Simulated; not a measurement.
Reactions of BFH6OSi2 (`B[SiH2]O[SiH2]F`).

Isolated molecules relaxed with PBE0-D4/def2-TZVP; ΔE leaves out vibrations. CBS: MP2 limit from def2 TZ/QZ plus the TZ coupled-cluster correction, frozen cores. This one scheme is used for every species. Functionals use def2-TZVPP. For Ge outer-core shells are correlated without core-valence functions, which leaves a few kJ/mol of doubt a bond. Scalar relativity is left out up to krypton. One conformer a species, not always the lowest. Close contacts that the SMILES don't draw, and that count in the energies: S···B 2.08 Å in `B[SiH2]SC#N`.

```csv
reaction,r2SCAN-D4 (kcal/mol),HF/CBS(def2) (kcal/mol),CCSD/CBS(def2) (kcal/mol),PBE-D4 (kcal/mol),CCSD(T)/CBS(def2) (kcal/mol)
`B[SiH2]O[SiH2]F` + `OBC#CO` → `O[SiH2]O[SiH2]F` + `BC#CBO`,-66.7,-70.8,-68.7,-61.5,-68.6
`B[SiH2]O[SiH2]F` + `[CH3][AlH][CH2][SiH2]F` → `B[SiH2][CH2][AlH][CH3]` + `F[SiH2]O[SiH2]F`,-3.2,0.4,-2.5,-3.3,-3.2
`B[SiH2]O[SiH2]F` + `BCS` → `BCS[SiH2]F` + `B[SiH2]O`,14.0,21.0,16.3,11.0,15.3
`B[SiH2]O[SiH2]F` + H–F → `B[SiH2]F` + `O[SiH2]F`,-7.1,-7.4,-5.6,-6.7,-5.4
`B[SiH2]O[SiH2]F` + `CB[SiH2]S` → `BS[SiH2]BC` + `F[SiH2]O[SiH3]`,-28.9,-26.1,-27.4,-28.4,-28.5
`B[SiH2]O[SiH2]F` + `[BH2][GeH2][OH]` → `[BH2][GeH2][O][SiH2]F` + `B[SiH2]O`,1.0,0.8,1.1,1.2,1.1
`B[SiH2]O[SiH2]F` + `COCC=O` → `B[SiH2]COC` + `O=CO[SiH2]F`,19.5,26.4,23.6,16.7,22.4
`B[SiH2]O[SiH2]F` + `OCF` → `BOCF` + `F[SiH2]O[SiH3]`,-37.8,-41.1,-38.2,-35.8,-38.3
`B[SiH2]O[SiH2]F` + `N=C(O)[SiH3]` → `B/N=C(/O)[SiH3]` + `F[SiH2]O[SiH3]`,-34.1,-31.1,-31.2,-33.8,-31.8
`B[SiH2]O[SiH2]F` + `C[SiH2]SC#N` → `B[SiH2]SC#N` + `C[SiH2]O[SiH2]F`,-5.2,10.6,0.0,-7.7,-2.3
```

Largest T1 diagnostic: 0.016, for `BC#CBO`.

Wall times of runs on species here (2 to 15 atoms): PBE-D4/def2-TZVPP single point (28 runs), 0.2 to 5.5 s each; r2SCAN-D4/def2-TZVPP single point (28 runs), 0.5 to 10 s each; PBE0-D4/def2-TZVP relaxation (28 runs), 0.76 s to 4 min each; PBE0-D4/def2-TZVP vibrational analysis (21 runs), 1.2 s to 4.7 min each. They ran on 2 to 4 threads of various Arm Neoverse and Intel Xeon processors (where recorded). Some hosts were shared with other jobs. The program was a development build.
